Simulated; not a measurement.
Isoelectronic series with 3 electrons, all held in the configuration [He] 2s1, which need not be the ground one along the series. All-electron calculation, Dirac Kohn-Sham, PBE, spin-unpolarised, spherical densities, point nucleus. Program: a radial shooting solver on a logarithmic mesh with Libxc functionals. Total energies (hartree) and mean radii <r> (bohr):

| ion | E (hartree) | 2s1/2 | 1s1/2 |
|---|---|---|---|
| B2+ | -23.36689 | 1.640 | 0.3282 |
| Al10+ | -177.41436 | 0.5104 | 0.1191 |
| Sc18+ | -477.51800 | 0.3016 | 0.07240 |
| Cu26+ | -926.97246 | 0.2129 | 0.05175 |
| Rb34+ | -1530.88757 | 0.1635 | 0.04003 |
| Rh42+ | -2296.48740 | 0.1318 | 0.03244 |
| I50+ | -3233.57322 | 0.1096 | 0.02708 |
| Pm58+ | -4355.2244 | 0.09305 | 0.02306 |
| Tm66+ | -5678.8694 | 0.08012 | 0.01991 |
| Ir74+ | -7227.9648 | 0.06964 | 0.01736 |
| At82+ | -9034.7406 | 0.06089 | 0.01521 |
| Np90+ | -11144.9457 | 0.05337 | 0.01336 |
| Md98+ | -13626.7140 | 0.04674 | 0.01171 |
| Mt106+ | -16588.9907 | 0.04074 | 0.01021 |

Estimate the row of Ts114+.

Answer. E (hartree) -20226.3538; 2s1/2 0.03511; 1s1/2 0.008781.

Timing: 15 timed runs behind this took 0.02 to 0.03 s of wall time each (median 0.02 s), on one thread (processor not recorded).
